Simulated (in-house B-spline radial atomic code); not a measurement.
Inner levels of seaborgium as electrons are removed. A shift is the extra binding of the orbital against the neutral atom ([Rn] 5f14 6d3/2(4) 7s2). The density at the nucleus is averaged over the nuclear charge. Computed with a B-spline radial code for spherical atoms: Dirac-Hartree-Fock, jj configuration that fills j = l - 1/2 first, finite nuclei.

For ions that NIST doesn't list, the configuration is carried over from the isoelectronic series.

A number in brackets counts the electrons of a j subshell.

```csv
ion,configuration,shift of 2p3/2 (eV),shift of 2s1/2 (eV),shift of 3d5/2 (eV),radius of 2p3/2 (bohr),radius of 2s1/2 (bohr),radius of 3d5/2 (bohr),Σ<r²> (bohr²),change of density at nucleus (bohr⁻³)
Sg59+,[Kr] 4d10 4f5/2(1),3178.01,3178.21,3107.04,0.047576,0.044684,0.11669,1.7363,-35123.8
Sg60+,[Kr] 4d10,3295.71,3295.71,3223.31,0.047578,0.044685,0.11659,1.6594,-32641.1
Sg61+,[Kr] 4d3/2(4) 4d5/2(5),3414.79,3415.98,3331.13,0.04757,0.044681,0.1166,1.5695,-29525.6
Sg62+,[Kr] 4d3/2(4) 4d5/2(4),3534.99,3537.4,3439.85,0.047562,0.044677,0.11648,1.4813,-26361.3
Sg63+,[Kr] 4d3/2(4) 4d5/2(3),3656.3,3659.96,3549.45,0.047553,0.044672,0.11635,1.3946,-23148.5
Sg64+,[Kr] 4d3/2(4) 4d5/2(2),3778.72,3783.66,3659.93,0.047545,0.044668,0.11623,1.3094,-19887.1
Sg65+,[Kr] 4d3/2(4) 4d5/2(1),?,?,?,?,?,?,?,?
Sg66+,[Kr] 4d3/2(4),4026.91,4034.46,3883.53,0.047527,0.044659,0.11597,1.1434,-13218.8
Sg67+,[Kr] 4d3/2(3),4158.85,4166.3,4001.45,0.047517,0.044653,0.11581,1.0666,-9445.8
Sg68+,[Kr] 4d3/2(2),4291.99,4299.33,4120.3,0.047507,0.044647,0.11566,0.99105,-5618.6
Sg69+,[Kr] 4d3/2(1),?,?,?,?,?,?,?,?
Sg70+,[Ar] 3d10 4s2 4p6,4561.87,4568.99,4360.77,0.047486,0.044634,0.11534,0.84386,2197.9
Sg71+,[Ar] 3d10 4s2 4p1/2(2) 4p3/2(3),4690.07,4699.01,4475.42,0.047479,0.044627,0.11521,0.76538,6687
Sg72+,[Ar] 3d10 4s2 4p1/2(2) 4p3/2(2),4819.18,4829.96,4590.78,0.047469,0.044619,0.11508,0.68795,11227.7
Sg73+,[Ar] 3d10 4s2 4p1/2(2) 4p3/2(1),4949.19,4961.84,4706.83,0.04746,0.044612,0.11494,0.61155,15820.7
Sg74+,[Ar] 3d10 4s2 4p1/2(2),5080.1,5094.65,4823.58,0.047451,0.044604,0.11481,0.53617,20465.2
Sg75+,[Ar] 3d10 4s2 4p1/2(1),5228.57,5244.29,4953.04,0.047434,0.044592,0.11463,0.47661,3542
Sg76+,[Ar] 3d10 4s2,5378.12,5395.02,5083.3,0.047416,0.04458,0.11446,0.41788,-13721.6
Sg77+,[Ar] 3d10 4s1,?,?,?,?,?,?,?,?
Sg78+,[Ar] 3d10,5666.78,5680.99,5338.88,0.047389,0.044572,0.11413,0.29758,-242289
Sg79+,[Ar] 3d3/2(4) 3d5/2(5),5913.99,5933.13,5541.27,0.047351,0.044554,0.11355,0.28019,-235390
Sg80+,[Ar] 3d3/2(4) 3d5/2(4),6163.24,6187.41,5745.21,0.047312,0.044537,0.11299,0.26314,-228394
Sg81+,[Ar] 3d3/2(4) 3d5/2(3),6414.55,6443.83,5950.68,0.047273,0.044518,0.11242,0.24644,-221303
```

Fill in the row of Sg65+.

shift of 2p3/2 (eV): 3902.26; shift of 2s1/2 (eV): 3908.49; shift of 3d5/2 (eV): 3771.29; radius of 2p3/2 (bohr): 0.047536; radius of 2s1/2 (bohr): 0.044663; radius of 3d5/2 (bohr): 0.1161; Σ<r²> (bohr²): 1.2257; change of density at nucleus (bohr⁻³): -16577.3.

Fill in the row of Sg69+.

shift of 2p3/2 (eV): 4426.33; shift of 2s1/2 (eV): 4433.56; shift of 3d5/2 (eV): 4240.07; radius of 2p3/2 (bohr): 0.047497; radius of 2s1/2 (bohr): 0.044641; radius of 3d5/2 (bohr): 0.1155; Σ<r²> (bohr²): 0.91682; change of density at nucleus (bohr⁻³): -1737.6.

Fill in the row of Sg77+.

shift of 2p3/2 (eV): 5522; shift of 2s1/2 (eV): 5537.57; shift of 3d5/2 (eV): 5210.75; radius of 2p3/2 (bohr): 0.047403; radius of 2s1/2 (bohr): 0.044576; radius of 3d5/2 (bohr): 0.11429; Σ<r²> (bohr²): 0.35737; change of density at nucleus (bohr⁻³): -127126.

Run times: 24 timed runs behind this needed 0.32 to 2.5 s of wall time each (median 0.48 s), on one thread (processor not recorded).
